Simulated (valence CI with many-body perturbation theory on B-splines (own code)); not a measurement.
Es XIX: E2, M1 decay

Calculated by configuration interaction combined with many-body perturbation theory (CI+MBPT): three valence electrons over a frozen Dirac-Fock core [Xe] 4f14 5d10, radial functions for each j: 8 s, 8 p, 9 d, 9 f, 6 g, 3 h, 2 i, with the one-electron correlation potential Σ1, the two-electron term Σ2, the three-electron term Σ3, Breit, model QED; selected CI, second order for the rest (own B-spline code, finite nucleus).

No measured levels were compared; by estimate terms of the open shell hold to a few per cent of their energy, and close levels can change places; configurations with another count of f electrons can be misplaced by thousands of cm⁻¹. Core correlation moves these levels by up to 15000 cm⁻¹, and in measured spectra 5 to 20 % of such shifts remained as error; rates that hang on mixing are uncertain with them.

Lines 1 to 22 of 22 in falling wavelength, among levels below 458660 cm⁻¹, chosen from the decays that carry over 1 % of a level's rate. Wavelengths and rates use the calculated energies, so an error of 4000 cm⁻¹ moves a line at 873.8 nm by 35 % and its rate by three times that or more. Electric multipoles are in the length gauge, E1 and E2 with the static RPA response of the core. Weak lines are less certain than strong ones. Lines between different terms over intervals too small for the method are left out, as are lines whose strength nearly cancels. The highest levels of a list are the least certain.

Levels are named by their leading jj configuration (3d3/2^4 stands for four electrons in 3d with j = 3/2), which in mixed levels can hold well under half, so a name can repeat and another be missing. Letters in brackets count levels of one name in rising energy.

| λ vac (nm) | Upper | Lower | Type | A (s⁻¹) | Branch % |
| --- | --- | --- | --- | --- | --- |
| 873.8 | (5f5/2 5f7/2 6s) J=13/2 | (5f5/2 5f7/2 6s) J=11/2 [b] | M1 | 5.48e+00 | 2.5 |
| 769.8 | (5f5/2 5f7/2 6s) J=11/2 [b] | (5f7/2^2 6s) J=13/2 | M1 | 6.79e+00 | 13.1 |
| 720.6 | (5f7/2^2 6s) J=13/2 | (5f5/2 5f7/2 6s) J=11/2 [a] | M1 | 6.99e+01 | 100.0 |
| 655.7 | (5f5/2 5f7/2 6s) J=11/2 [b] | (5f5/2 5f7/2 6s) J=9/2 [b] | M1 | 1.98e+01 | 38.3 |
| 640.1 | (5f7/2^2 6s) J=11/2 | (5f5/2 5f7/2 6s) J=11/2 [b] | M1 | 2.64e+01 | 7.8 |
| 585.3 | (5f5/2 5f7/2 6s) J=11/2 [a] | (5f5/2^2 6s) J=9/2 | M1 | 1.68e+02 | 100.0 |
| 530.3 | (5f5/2 5f7/2^2) J=17/2 | (5f5/2^2 5f7/2) J=15/2 [b] | M1 | 4.62e+01 | 38.2 |
| 429.5 | (5f5/2 5f7/2 6s) J=11/2 [b] | (5f5/2 5f7/2 6s) J=9/2 [a] | M1 | 2.09e+01 | 40.4 |
| 424.6 | (5f7/2 6s^2) J=7/2 | (5f5/2 6s^2) J=5/2 | M1 | 1.51e+02 | 100.0 |
| 409.3 | (5f5/2 5f7/2 6s) J=13/2 | (5f7/2^2 6s) J=13/2 | M1 | 5.06e+01 | 23.2 |
| 323.9 | (5f7/2^2 6s) J=11/2 | (5f5/2 5f7/2 6s) J=9/2 [b] | M1 | 1.45e+02 | 42.7 |
| 277.0 | (5f5/2 5f7/2^2) J=17/2 | (5f5/2^2 5f7/2) J=15/2 [a] | M1 | 7.47e+01 | 61.7 |
| 261.0 | (5f5/2 5f7/2 6s) J=13/2 | (5f5/2 5f7/2 6s) J=11/2 [a] | M1 | 1.62e+02 | 74.3 |
| 257.0 | (5f7/2^2 6s) J=11/2 | (5f5/2 5f7/2 6s) J=9/2 [a] | M1 | 1.23e+02 | 36.2 |
| 235.3 | (5f7/2^2 6s) J=11/2 | (5f5/2 5f7/2 6s) J=11/2 [a] | M1 | 2.18e+01 | 6.4 |
| 227.5 | (5f5/2 5f7/2 6s) J=11/2 [b] | (5f5/2^2 6s) J=9/2 | M1 | 4.14e+00 | 8.0 |
| 183.5 | (6s^2 6p1/2) J=1/2 | (5f5/2 6s^2) J=5/2 | E2 | 1.86e+01 | 100.0 |
| 167.9 | (5f7/2^2 6s) J=11/2 | (5f5/2^2 6s) J=9/2 | M1 | 2.12e+01 | 6.2 |
| 40.74 | (6s^2 6p3/2) J=3/2 | (6s^2 6p1/2) J=1/2 | M1 | 1.23e+05 | 11.1 |
| 40.74 | (6s^2 6p3/2) J=3/2 | (6s^2 6p1/2) J=1/2 | E2 | 3.90e+04 | 3.5 |
| 36.18 | (6s^2 6p3/2) J=3/2 | (5f7/2 6s^2) J=7/2 | E2 | 5.25e+04 | 4.7 |
| 33.34 | (6s^2 6p3/2) J=3/2 | (5f5/2 6s^2) J=5/2 | E2 | 1.22e+04 | 1.1 |

Time and hardware: the run behind this needed 3.5 min (wall time) on one thread of Arm Neoverse V1. The host was shared with other jobs, which can slow a run.
